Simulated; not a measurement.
Reaction (redistribution): `BB([SiH3])S` + `[NH2][Zn][OH]` → `BB(N)[SiH3]` + `[OH][Zn][SH]`

Isolated molecules relaxed with PBE0-D4/def2-TZVP; ΔE leaves out vibrations. CCSD(T)/CBS is the MP2 limit (def2-TZVPP, def2-QZVPP) plus CCSD(T) − MP2 in def2-TZVPP, frozen cores. Functionals use def2-TZVPP. B3LYP here is the variant with VWN-RPA as its local correlation; programs differ in this. HSE06 is defined as in plane-wave codes. Scalar relativity is left out up to krypton. Each species was taken in one conformer, which may not be the lowest.

```json
{"level": "revPBE-D4", "ΔE (kJ/mol)": "-99.2", "difference from CCSD(T)/CBS": "6.4"}
{"level": "B97M-V", "ΔE (kJ/mol)": "-104.2", "difference from CCSD(T)/CBS": "1.4"}
{"level": "B3LYP-D4", "ΔE (kJ/mol)": "-107.6", "difference from CCSD(T)/CBS": "-2.0"}
{"level": "r2SCAN0-D4", "ΔE (kJ/mol)": "-109.7", "difference from CCSD(T)/CBS": "-4.1"}
{"level": "HSE06-D4", "ΔE (kJ/mol)": "-108.3", "difference from CCSD(T)/CBS": "-2.7"}
{"level": "CAM-B3LYP-D4", "ΔE (kJ/mol)": "-110.2", "difference from CCSD(T)/CBS": "-4.6"}
{"level": "r2SCAN", "ΔE (kJ/mol)": "-103.7", "difference from CCSD(T)/CBS": "1.9"}
{"level": "r2SCAN0", "ΔE (kJ/mol)": "-110.1", "difference from CCSD(T)/CBS": "-4.5"}
{"level": "CAM-B3LYP", "ΔE (kJ/mol)": "-111.7", "difference from CCSD(T)/CBS": "-6.1"}
{"level": "RPA@PBE/def2-TZVPP", "ΔE (kJ/mol)": "-96.6", "difference from CCSD(T)/CBS": "9.0"}
{"level": "HF/def2-TZVPP", "ΔE (kJ/mol)": "-125.5", "difference from CCSD(T)/CBS": "-19.9"}
{"level": "MP2/def2-TZVPP", "ΔE (kJ/mol)": "-97.1", "difference from CCSD(T)/CBS": "8.5"}
{"level": "SCS-MP2/def2-TZVPP", "ΔE (kJ/mol)": "-99.6", "difference from CCSD(T)/CBS": "6.0"}
{"level": "HF/def2-QZVPP", "ΔE (kJ/mol)": "-126.3", "difference from CCSD(T)/CBS": "-20.7"}
{"level": "MP2/CBS(def2)", "ΔE (kJ/mol)": "-100.9", "difference from CCSD(T)/CBS": "4.7"}
{"level": "CCSD/CBS(def2)", "ΔE (kJ/mol)": "-109.1", "difference from CCSD(T)/CBS": "-3.5"}
{"level": "CCSD(T)/CBS", "ΔE (kJ/mol)": "-105.6", "difference from CCSD(T)/CBS": "0"}
```

Largest T1 diagnostic among the species: 0.017.

Leaving LDA and LC-ωPBE aside and taking each functional with its dispersion term where it has one, the values, not all of them listed here, spread over 15.2 kJ/mol, from BHLYP-D4 to revPBE-D4. From PBE to PBE0 (25 % exact exchange), in def2-TZVPP and without D4, ΔE moves by −6.6 kJ/mol. In def2-TZVPP, CCSD(T) changes the Hartree–Fock value by +23.7 kJ/mol (the triples alone add +3.5 kJ/mol) and MP2 by +28.5 kJ/mol.

Wall times of runs on species here (5 to 11 atoms): revPBE-D4/def2-TZVPP single point (4 runs), 1.5 to 3 s each on 2 to 4 threads; LC-wPBE/def2-TZVPP single point (4 runs), 2.1 to 3.8 s each on 2 to 4 threads; CAM-B3LYP-D4/def2-TZVPP single point (4 runs), 2.6 to 4.9 s each on 2 to 4 threads; r2SCAN0-D4/def2-TZVPP single point (4 runs), 3 to 7 s each on 2 to 4 threads; PBE0-D4/def2-TZVP relaxation (4 runs), 17 to 90 s each on 2 to 4 threads; CCSD(T)/def2-TZVPP single point (2 runs), 96 s to 2.7 min each on 2 threads. They ran on various AMD EPYC, Arm Neoverse and Intel Xeon processors (where recorded). Some hosts were shared, so the times are rough. The program was a development build.
